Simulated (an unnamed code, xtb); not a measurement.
# C4H3BBrF: 10 structures ranked

10 gas-phase structures of C4H3BBrF, from a drawn sample of its isomers (lower ones may exist). Each was relaxed with GFN2-xTB:

A. `FC1=CC=CB1Br`, a singlet
B. `FB1C=CC=C1Br`, a singlet
C. `FC1=CB(Br)C=C1`, a singlet
D. `FC1=C(Br)C=CB1`, a singlet
E. `FB1C=CC(Br)=C1`, a singlet
F. `FC1=CBC=C1Br`, a singlet
G. `FC1=C(Br)BC=C1`, a singlet
H. `FC1=CC=C(Br)B1`, a singlet
I. `FC1=CBC(Br)=C1`, a singlet
J. `FC1=CC(Br)=CB1`, a singlet

Question: Estimate their order in r2SCAN-D4/def2-SVP energy at these geometries, lowest first.

Answer: Calculated order at r2SCAN-D4/def2-SVP: E (0.0), B (12.2), C (63.8), A (95.9), F (208.2), I (210.7), G (226.6), J (228.9), D (242.3), H (249.1) kJ/mol. Less than 1 kcal/mol parts F and I; G and J, so the order within those pairs means little.

Energies above the lowest of each column, in kJ/mol; the last columns are at B3LYP/def2-SVP geometries and were run for some of them only (a dash: not run or not comparable):

| structure | GFN2-xTB | HF/STO-3G | r2SCAN-D4/def2-SVP | B3LYP/def2-SVP | CCSD(T)/def2-SVP + ΔMP2/def2-TZVPP |
| --- | --- | --- | --- | --- | --- |
| E | 0.0 | 0.0 | 0.0 | 0.0 | 0.0 |
| B | 9.0 | 5.1 | 12.2 | 9.2 | 10.3 |
| C | 25.8 | 56.1 | 63.8 | 66.3 | 73.0 |
| A | 41.0 | 76.5 | 95.9 | 94.8 | 102.2 |
| F | 132.6 | 182.4 | 208.2 | – | – |
| I | 128.6 | 186.0 | 210.7 | – | – |
| G | 142.4 | 191.9 | 226.6 | – | – |
| J | 131.7 | 199.2 | 228.9 | – | – |
| D | 143.3 | 204.1 | 242.3 | – | – |
| H | 140.6 | 208.8 | 249.1 | – | – |

Every level run on E puts it lowest or level with the lowest. Frequencies (GFN2-xTB) were run for A, B, C, E alone. ΔMP2 is the change of the MP2 energy from the smaller to the larger basis.

Over these structures GFN2-xTB departs from r2SCAN-D4/def2-SVP by 32.2 kJ/mol on average once a common shift is removed. The r2SCAN-D4/def2-SVP energy: about 3 s on a shared host (unnamed code).

Hardware used for the timed runs behind this: 2 threads of Intel Xeon Platinum 8259CL (Skylake/Cascade Lake). The machines were shared, and the unnamed code was a development build.
